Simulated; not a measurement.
`OC[AsH]O`, relaxed with RKS PBE-D4/def2-SVP from a rough embedded geometry. The force threshold is 0.03 eV/Å; the program also tests the step.

Total charge 0; spin multiplicity 1.

Start:

```xyz
9

O     0.894    1.131    0.401
C    -0.226    0.872   -0.329
As   -1.104   -0.721    0.407
O     0.267   -1.770    0.121
H     1.634    0.512    0.033
H    -0.018    0.729   -1.432
H    -0.932    1.750   -0.231
H    -0.755   -0.356    1.844
H     0.240   -2.148   -0.815
```

```
        step  energy (eV)  largest force (eV/Å)  largest move (Å)
           1  -66026.7090                 3.401             0.000
           2  -66027.0267                 1.693             0.194
           3  -66027.1254                 1.517             0.138
           4  -66027.1809                 1.235             0.065
           5  -66027.2575                 0.356             0.195
           6  -66027.2712                 0.208             0.027
           7  -66027.2742                 0.074             0.032
8 (rejected)  -66027.2706                 0.155             0.051
           9  -66027.2752                 0.025             0.023
```

End:

```xyz
9

O     1.072    1.036    0.112
C    -0.237    0.984   -0.360
As   -1.123   -0.728    0.252
O     0.520   -1.601    0.185
H     1.388    0.100    0.079
H    -0.315    0.985   -1.478
H    -0.823    1.850    0.017
H    -0.949   -0.384    1.744
H     0.468   -2.242   -0.550
```

Hardware: 4 threads of a server CPU on a shared host. Wall time 6.5 s, peak host memory 0.16 GiB.

Hardware used for the timed run behind this: 4 threads of Intel Xeon 6975P-C. The machine was shared, and the program was a development build.
